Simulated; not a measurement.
Results of a calculation; reference values are marked as such.
All-electron atom: Th in [Hg] 6p5 6d2 7s2 7p1 (not the ground configuration).

Level of theory: Dirac Kohn-Sham, PBE, spin-unpolarised, spherical densities, point nucleus; open shells are shared between the two j in proportion to 2j + 1 (a radial shooting solver on a logarithmic mesh with Libxc functionals).

Energy parts (eV):
part                       energy
total                  -722071.47
kinetic                 875893.47
electron-nucleus      -1855203.91
Hartree                 269736.88
exchange-correlation    -12497.91

Orbitals (lengths in bohr, moments of r in powers of bohr):
orbital      occ.  eigenvalue (eV)      <r>       <r^4>  small-component weight
1s1/2           2        -109822.5  0.01409   2.195e-07                1.21e-01
2s1/2           2        -20345.81  0.05842  0.00003014                2.84e-02
2p1/2           2        -19600.04  0.04745  0.00001738                2.85e-02
2p3/2           4        -16165.13  0.05741  0.00003171                2.43e-02
3s1/2           2        -5101.918   0.1520    0.001075                9.73e-03
3p1/2           2        -4764.311   0.1430   0.0009162                9.67e-03
3p3/2           4        -3977.538   0.1610    0.001421                8.44e-03
3d3/2           4        -3440.676   0.1390   0.0009057                8.33e-03
3d5/2           6        -3279.335   0.1443    0.001028                8.02e-03
4s1/2           2        -1286.437   0.3314     0.02212                3.49e-03
4p1/2           2        -1135.597   0.3303     0.02270                3.39e-03
4p3/2           4        -932.8269   0.3663     0.03397                2.92e-03
4d3/2           4        -691.9129   0.3643     0.03627                2.71e-03
4d5/2           6        -654.4323   0.3752     0.04061                2.59e-03
4f5/2           6        -338.4795   0.3676     0.04568                2.25e-03
4f7/2           8        -328.9244   0.3731     0.04830                2.20e-03
5s1/2           2        -287.1648   0.6979      0.4164                1.09e-03
5p1/2           2        -229.8226   0.7286      0.5084                9.99e-04
5p3/2           4        -183.3606   0.8074      0.7660                8.41e-04
5d3/2           4         -99.6142   0.9123       1.351                6.57e-04
5d5/2           6         -92.7634   0.9403       1.526                6.23e-04
6s1/2           2         -50.0173    1.524       9.525                2.74e-04
6p1/2     1.66667         -33.2216    1.695       15.13                2.22e-04
6p3/2     3.33333         -25.0226    1.905       24.43                1.77e-04
6d3/2         0.8          -5.8657    2.765       133.0                8.49e-05
6d5/2         1.2          -5.2010    2.890       160.7                7.78e-05
7s1/2           2          -5.9525    3.787       387.0                4.59e-05
7p1/2    0.333333          -2.7356    4.768        1058                2.80e-05
7p3/2    0.666667          -1.9091    5.516        1932                2.08e-05

The highest occupied level is 7p3/2 at -1.909 eV. Summed over all electrons, <r^2> = 127.2 bohr^2, which gives a Langevin (diamagnetic) susceptibility term of -101 x 10^-6 cm^3/mol. The density falls to 0.001 e/bohr^3 at r = 5.68 bohr.

The calculation behind this took 0.29 s (wall time) on one thread (processor not recorded).
